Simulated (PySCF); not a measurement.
From one molecule to another.

First species: C4H5N.
InChI=1S/C4H5N/c1-3-4-5-2/h1H,2,4H2

Second species: InMe2(S2COMe), C₄H₉InOS₂.
Structure used (PBE0-D3(BJ)/def2-SVP), in Å, numbered top down from 1:
```xyz
17
C4H9InOS2 angstrom
In     1.4829   -0.0692    0.4035
C      1.6907   -0.1351    2.5451
H      2.4498    0.5874    2.8789
H      1.9927   -1.1401    2.8735
H      0.7258    0.1205    3.0038
C      2.6835   -0.4935   -1.3312
H      2.0744   -0.3343   -2.2316
H      3.0323   -1.5363   -1.3120
H      3.5596    0.1702   -1.3676
S     -0.1121    1.9249   -0.1909
C     -1.2762    0.6979   -0.3905
O     -2.4713    1.1140   -0.7472
C     -3.5229    0.1825   -0.9406
S     -0.9530   -0.9593   -0.1572
H     -4.3980    0.7758   -1.2301
H     -3.2631   -0.5343   -1.7341
H     -3.7234   -0.3718   -0.0114
```

Levels: PBE0/def2-SVPD for HOMO energy, LUMO energy, HOMO–LUMO gap and static isotropic polarisability; TDDFT PBE0/def2-SVPD for lowest singlet excitation; TDA PBE0/def2-SVPD for lowest triplet excitation (Tamm–Dancoff). Geometries: PBE0-D3(BJ)/def2-SVP. Each structure is a single optimised conformer of the isolated species (atoms past krypton carry core potentials, spin–orbit coupling is left out); the electronic structure was computed with PySCF and density fitting.

Dipoles, sizes and rotational constants follow the conformer. The torsions of the flexible species, by atom-mapped SMILES:
- `[CH:1]#[C:2][CH2:3][N:4]=[CH2:5]`: C2–C3–N4–C5 0°

Values for the first species:

| Item | Value |
| --- | --- |
| HOMO energy | -7.59 eV |
| LUMO energy | -0.45 eV |
| HOMO–LUMO gap | 7.14 eV |
| Lowest singlet excitation | 5.09 eV |
| Lowest triplet excitation (Tamm–Dancoff) | 4.20 eV |
| Static isotropic polarisability | 54.0 au |

Task: Estimate the same properties for the second species, and the change in each.

Result: 
```tsv
property	first	second	second less first
HOMO energy	-7.59 eV	-7.04 eV	+0.55 eV
LUMO energy	-0.45 eV	-1.56 eV	-1.11 eV
HOMO–LUMO gap	7.14 eV	5.48 eV	-1.66 eV
lowest singlet excitation	5.09 eV	4.10 eV	-0.99 eV
lowest triplet excitation (Tamm–Dancoff)	4.20 eV	3.39 eV	-0.81 eV
static isotropic polarisability	54.0 au	135.6 au	+81.6 au
```

On the first: In wavenumbers S1 is 41000 cm⁻¹ (1 eV = 8065.54 cm⁻¹). The principal polarisabilities are 37.5, 57.1 and 67.4 au; their mean is the isotropic value.

On the second: The principal polarisabilities are 120.5, 124.8 and 161.5 au; their mean is the isotropic value. The vertical singlet–triplet gap S1 − T1 is 0.71 eV (TDDFT singlet less Tamm–Dancoff triplet; S1: HOMO−1→LUMO, weight 0.99; T1: HOMO→LUMO, weight 0.98). Atoms past krypton carry effective core potentials; spin–orbit coupling is left out.

Run times: of two timed runs behind this (TDDFT PBE0/def2-SVPD; inputs of 10 to 17 atoms), the shorter needed 56 s of wall time and the longer 3.3 min, on one thread of AMD EPYC (where recorded). Some hosts were shared, so the times are rough.
